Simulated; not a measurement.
A set of 12 reactions (substitution), with CCSD(T)/CBS values in kJ/mol:

| reaction | ΔE |
| --- | --- |
| `C[Si]1(Br)C=N1` + H₂S → CH₃SH + `Br[SiH]1C=N1` | 67.9 |
| `CC(C)=C[SiH3]` + NH₃ → `C/C(N)=C\[SiH3]` + CH₄ | -2.5 |
| `CC(C)=C[SiH3]` + HCl → `C/C(Cl)=C\[SiH3]` + CH₄ | 10.3 |
| `C=CC(=S)OC` + `N=C[SeH]` → `C=C/N=C\[SeH]` + `COC=S` | 49.1 |
| `OC1=CCC1` + H–F → `FC1=CCC1` + H₂O | 11.7 |
| `N[CH2][Al]([OH])[GaH2]` + H–F → `[OH][Al]([GaH2])[CH2]F` + NH₃ | 7.9 |
| `CC#CCCCCC` + `CCCCC(=O)O` → `CCCCC(=O)OCCC` + `CC#CCC` | 33.0 |
| `OC1=CCC1` + HCl → `ClC1=CCC1` + H₂O | -11.2 |
| `FC(F)(F)C(F)(F)C(F)(F)F` + H–F → `FC(F)(F)C(F)(F)F` + `FC(F)F` | -16.1 |
| `CC1[SiH2]C[SiH2]1` + `C=C[SiH2]N` → `C=C[SiH2]NC` + `C1[SiH2]C[SiH2]1` | 29.9 |
| `FC(F)(F)C(F)(F)C(F)(F)F` + `OB(O)[TeH]` → `OB(O)[Te]C(F)(F)F` + `FC(F)C(F)(F)F` | -14.6 |
| `FCCCOCF` + `CBS` → `CBSCF` + `CCOCF` | 15.7 |

Gas-phase electronic energies from the program, PBE0-D4/def2-TZVP geometries. CCSD(T)/CBS is the MP2 limit (def2-TZVPP, def2-QZVPP) plus CCSD(T) − MP2 in def2-TZVPP, frozen cores. This one scheme is used for every species. Double bonds are as drawn, so ΔE can hold a change between cis and trans. Functionals use def2-TZVPP. B3LYP here is the variant with VWN-RPA as its local correlation; programs differ in this. Elements past krypton have def2 core potentials. For Br, Ga, Se, Te outer-core shells are correlated without core-valence functions, which leaves a few kJ/mol of doubt a bond. Scalar relativity is left out up to krypton. Each species was taken in one conformer, which may not be the lowest.

Give the mean, mean absolute and largest difference (level minus CCSD(T)/CBS, kJ/mol) for: PBE-D4, r2SCAN-D4, PBE0-D4, B3LYP-D4, ωB97X-V, ωB97M-V, B2PLYP, PBE0, B3LYP, HF/def2-TZVPP, CCSD(T)/def2-TZVPP, MP2/def2-QZVPP, SCS-MP2/def2-QZVPP, HF/CBS(def2). (Best estimate.)

Computed: 
```
             level  mean  mean absolute  largest
            PBE-D4  -5.0            6.1    -13.9
         r2SCAN-D4  -3.9            6.2    -15.2
           PBE0-D4  -2.0            3.7    -11.7
          B3LYP-D4  -5.3            6.5    -12.1
           ωB97X-V  -2.5            5.3    -11.3
           ωB97M-V  -1.4            4.1      9.0
            B2PLYP  -4.9            5.9    -15.7
              PBE0  -3.6            5.5    -16.5
             B3LYP  -8.0            9.7    -22.7
     HF/def2-TZVPP  -4.8           12.3    -35.1
CCSD(T)/def2-TZVPP   0.6            2.6      7.6
    MP2/def2-QZVPP   0.7            3.0      6.7
SCS-MP2/def2-QZVPP  -1.5            1.7     -5.8
      HF/CBS(def2)  -5.0           12.2    -35.3
```

The largest T1 diagnostic in the set is 0.017, for `COC=S` (customary mark 0.02).

CCSD(T)/CBS is a level of theory with its own doubt, and the functionals carry their triple-zeta basis error, so these figures describe this set and don't rank the functionals.

Wall-clock times of runs on species here (2 to 26 atoms): PBE-D4/def2-TZVPP single point (39 runs), 0.2 to 6.5 s each on 2 to 4 threads, plus one NVIDIA H100 GPU for 6 of the runs; wB97X-V/def2-TZVPP single point (39 runs), 0.4 to 18 s each on 2 to 4 threads, plus one NVIDIA H100 GPU for 6 of the runs; wB97M-V/def2-TZVPP single point (39 runs), 0.55 to 27 s each on 2 to 4 threads, plus one NVIDIA H100 GPU for 6 of the runs; PBE0-D4/def2-TZVP vibrational analysis (32 runs), 0.8 s to 5.3 min each on 2 to 4 threads, plus one NVIDIA H100 GPU for 2 of the runs. They ran on various AMD EPYC, Arm Neoverse and Intel Xeon processors (where recorded). Some hosts and some GPUs were shared with other jobs. The program was a development build.
